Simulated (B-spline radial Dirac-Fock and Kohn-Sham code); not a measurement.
Total and shell-resolved photoionisation of Cf⁴⁺

System: Cf⁴⁺, configuration [Rn] 5f8.

Level of theory: the independent-particle Dirac-Slater model, thresholds from Dirac-Fock; a radial atomic solver.

Computed thresholds (eV): K 134990.3, L1 26075.3, L2 25163.4, L3 19961.4, M1 6824.8, M2 6410.7, M3 5182.5, M4 4542.3, M5 4305.6, N1 1877.2, N2 1686.2, N3 1353.0, N4 1052.1, N5 992.3, N6 594.3, N7 578.4, O1 477.3, O2 397.8, O3 314.3, O4 195.1, O5 182.5, O6 55.39, O7 53.57, P1 109.8, P2 82.91, P3 67.32.

| photon energy (eV) | total (b) | K (%) | L (%) | M (%) | N (%) | O (%) | P (%) |
| --- | --- | --- | --- | --- | --- | --- | --- |
| 60 | 1.449e+07 | – | – | – | – | 100.0 | – |
| 72.4 | 1.938e+07 | – | – | – | – | 95.0 | 5.0 |
| 100 | 1.409e+07 | – | – | – | – | 93.3 | 6.7 |
| 301 | 532100 | – | – | – | – | 80.4 | 19.6 |
| 800 | 3.953e+06 | – | – | – | 86.0 | 13.3 | 0.7 |
| 846 | 3.658e+06 | – | – | – | 85.9 | 13.4 | 0.7 |
| 860 | 3.566e+06 | – | – | – | 85.8 | 13.5 | 0.7 |
| 1486.9 | 1.722e+06 | – | – | – | 86.9 | 12.4 | 0.7 |
| 6480 | 246400 | – | – | 73.6 | 21.5 | 4.5 | 0.4 |
| 7050 | 208700 | – | – | 74.6 | 20.6 | 4.4 | 0.4 |
| 15000 | 31280 | – | – | 74.3 | 20.3 | 4.8 | 0.6 |
| 17479.3 | 21160 | – | – | 74.2 | 20.3 | 4.9 | 0.7 |
| 22600 | 25000 | – | 56.4 | 32.3 | 8.8 | 2.2 | 0.3 |
| 37400 | 11250 | – | 74.1 | 19.1 | 5.2 | 1.3 | 0.2 |
| 40000 | 9461 | – | 74.2 | 19.1 | 5.2 | 1.3 | 0.2 |
| 200000 | 555.6 | 75.9 | 18.1 | 4.4 | 1.2 | 0.3 | 0.1 |
